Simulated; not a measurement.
Two structures of C₂H₆BClO, closed shell, reached by relaxing down either side of one saddle point (PBE0-D4/def2-TZVP). Energies are electronic, without zero-point energy. Basis: def2-TZVPP and def2-QZVPP; cores frozen in the correlated methods. Extrapolation: Hartree–Fock as exp(−7.88 √X), correlation as X^−2.97. First:

B1  (-0.463, 0.106, -0.241)
O2  (0.662, -0.021, 0.478)
C3  (1.665, -0.988, 0.225)
C4  (-1.517, 1.199, 0.108)
H5  (-1.211, 1.803, 0.962)
Cl6  (-0.760, -0.993, -1.617)
H7  (2.446, -0.843, 0.971)
H8  (2.086, -0.860, -0.774)
H9  (1.262, -1.999, 0.310)
H10  (-1.685, 1.858, -0.750)
H11  (-2.485, 0.740, 0.329)
(Å)

Second:

B1  (-0.577, 0.454, -0.725)
O2  (0.709, 0.384, 0.169)
C3  (1.345, -0.902, 0.361)
C4  (-1.755, 0.846, -0.053)
H5  (0.429, 0.766, 1.013)
Cl6  (-0.139, 0.011, -2.385)
H7  (2.231, -0.752, 0.975)
H8  (1.619, -1.248, -0.632)
H9  (0.638, -1.591, 0.824)
H10  (-2.697, 0.997, -0.566)
H11  (-1.804, 1.036, 1.018)
(Å)

(1) Which bonds change from the first to the second?

(2) Give the saddle point's structure and its height above each. (An estimate is asked for; the value comes from the calculation.)

No T1 diagnostic of these runs exceeds 0.013.

Results:

(1) C₂H₆BClO ([CH3][O][B]([CH3])[Cl]) → CH₂BCl ([CH2][B][Cl]) + CH₄O ([CH3][OH]) (still joined by a long B–O bond); bonds formed: O2–H5; bonds broken: C4–H5; bonds weakened to dative contacts: B1–O2.

(2) By the calculation: 3.633 eV above the first and 0.730 eV above the second (CCSD(T) at an estimated basis limit (MP2 extrapolated from triple and quadruple zeta, plus CCSD(T) − MP2 in triple zeta)).
```xyz
11
angstrom
B -0.4802 0.4040 -0.8667
O 0.7454 0.3595 0.0201
C 1.3042 -0.8855 0.4550
C -1.5577 0.7955 0.0204
H -0.0670 0.9740 0.5636
Cl -0.1960 0.2599 -2.5878
H 2.1824 -0.6714 1.0615
H 1.5922 -1.4498 -0.4325
H 0.5705 -1.4502 1.0330
H -2.4613 1.3093 -0.2837
H -1.6325 0.3548 1.0174
```

Labels in which every atom is bracketed show which atoms are joined, not bond orders.

For scale, one of the runs: CCSD(T)/def2-TZVPP, 250 basis functions, launched by `dft run in.yaml --threads 4 --pin off --events-out ev --progress --plain --max-ram 9574MiB`. The run took 4.2 min on 4 CPU threads of an Intel Xeon (shared host), with 5.5 GiB of host memory at its peak.
